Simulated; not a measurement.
Starting geometry of a relaxation: [RhO]+, multiplicity 3.

```xyz
2

Rh    -0.0213    -0.0527    -0.9346
O      0.0213     0.0527     0.9346
```
Charge +1, spin multiplicity 3.

Task: Describe the outcome of relaxing it with PBE/def2-TZVP with def2 ECPs, unrestricted as run.

Result: After 5 energy evaluations the energy has fallen by 14.6 kcal/mol and the intended bonds are there. The end point (C∞v): minimum.

Final geometry:
```xyz
2

Rh    -0.0189    -0.0468    -0.8300
O      0.0189     0.0468     0.8300
```

No other multiplicity that converged ends lower. At the end point <S²> = 2.00. Spin–orbit coupling is left out, which matters for heavy atoms. Bonds are judged by distance (1.2 times the sum of covalent radii, 1.32 for bridging hydrogen, 1.5 where pieces are held stiffly; atoms across a flat four-ring of two O, N, S or halogen bridges, and doubly bridged s-block atoms, are not joined).
